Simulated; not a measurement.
Spin states of WO, started linear. Each multiplicity (1, 7) was relaxed separately, from its own r2SCANh/def2-TZVP with def2 ECPs geometry; that of the singlet:

```xyz
2

W     -0.0193    -0.0004    -0.8249
O      0.0193     0.0004     0.8249
```

Charge 0. Energies are electronic, without zero-point terms. Runs at multiplicity 3, 5 are not shown (unconverged, doubtful or too high), so this orders the listed states alone. The multiplicity alone is fixed; the spatial state is the one that the search reached.

Results with frozen-core CCSD(T)/def2-TZVP with def2 ECPs (restricted for the singlet, unrestricted otherwise):

| state | ΔE (kcal/mol) | <S²> of the reference | point group | bonding | Hessian |
|---|---|---|---|---|---|
| singlet | 0.0 | 0.00 | C∞v | same bonds | minimum |
| septet | 71.2 | 12.01 | C∞v | same bonds | minimum |

- singlet: Bond lengths (Å): W1–O2 1.669.
- septet: Bonds (Å): W1–O2 2.006.

Frozen orbitals beyond the core potentials: 1. Spin–orbit coupling is left out, which matters for heavy atoms.
singlet: The log notes that the restricted HF determinant, a minimum among restricted ones, is lowered by spin polarisation, as is common in HF with low-lying triplets, stretched bonds or diradicals.
singlet: A triplet lies lower and the symmetry allows degenerate orbitals, so this restricted singlet may rest on one determinant of a state that needs two.
